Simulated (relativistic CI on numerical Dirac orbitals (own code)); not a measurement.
## Pu LV: q coefficients

These numbers are calculated, not measured: Dirac-Coulomb-Breit CI, orbitals from a KLI potential per configuration, derivatives by finite differences, unscaled Slater integrals, QED left out (own radial code, finite nucleus).

Configuration list (outside the closed core [Ar] 3d10 4s2): 4p⁶4d⁴, 4p⁶4d³4f, 4p⁵4d⁵, 4p⁶4d²4f², 4p⁶4d²5s². Levels of other configurations are missing.

With x = (α/α₀)² − 1 an excitation energy changes as ω = ω₀ + qx; K = 2q/ω₀ is the relative enhancement. Terms are leading LS components, so labels can repeat.

Lowest level 4p⁶4d⁴ ³P0.

| Level | ω₀ (cm⁻¹) | q (cm⁻¹) |
| --- | --- | --- |
| 4p⁶4d⁴ ⁵D1 | 479922 | 540900 |
| 4p⁶4d⁴ ³F4 | 541041 | 537700 |
| 4p⁶4d⁴ ⁵D2 | 555185 | 547300 |
| 4p⁶4d⁴ ³F3 | 569648 | 544500 |
| 4p⁶4d⁴ ⁵D2 | 999556 | 1.074e+06 |
| 4p⁶4d⁴ ⁵D0 | 1000652 | 1.081e+06 |
| 4p⁶4d⁴ ³H4 | 1019142 | 1.08e+06 |
| 4p⁶4d⁴ ⁵D3 | 1025793 | 1.082e+06 |
| 4p⁶4d⁴ ³H5 | 1046902 | 1.076e+06 |
| 4p⁶4d⁴ ¹I6 | 1064377 | 1.075e+06 |
| 4p⁶4d⁴ ³D1 | 1067389 | 1.085e+06 |
| 4p⁶4d⁴ ³F3 | 1080377 | 1.076e+06 |
| 4p⁶4d⁴ ³G4 | 1088495 | 1.079e+06 |
| 4p⁶4d⁴ ³F2 | 1093518 | 1.081e+06 |
| 4p⁶4d⁴ ³F2 | 1147726 | 1.082e+06 |
| 4p⁶4d⁴ ³F4 | 1173931 | 1.083e+06 |
| 4p⁶4d⁴ ¹D2 | 1232766 | 1.092e+06 |
| 4p⁶4d⁴ ¹S0 | 1309246 | 1.103e+06 |
| 4p⁶4d⁴ ⁵D4 | 1539355 | 1.619e+06 |
| 4p⁶4d⁴ ³F3 | 1543165 | 1.617e+06 |
| 4p⁶4d⁴ ³D1 | 1565407 | 1.618e+06 |
| 4p⁶4d⁴ ³G5 | 1578542 | 1.62e+06 |
| 4p⁶4d⁴ ³H6 | 1583591 | 1.617e+06 |

At this charge energies of transitions that change n are usually good to better than 1 %, and those within a shell (Δn = 0) to a few per cent.

**Question.** Which transition from the lowest level has the largest |K|?

**Answer.** 4p⁶4d⁴ ⁵D1 at 479922 cm⁻¹, K = 2.25.
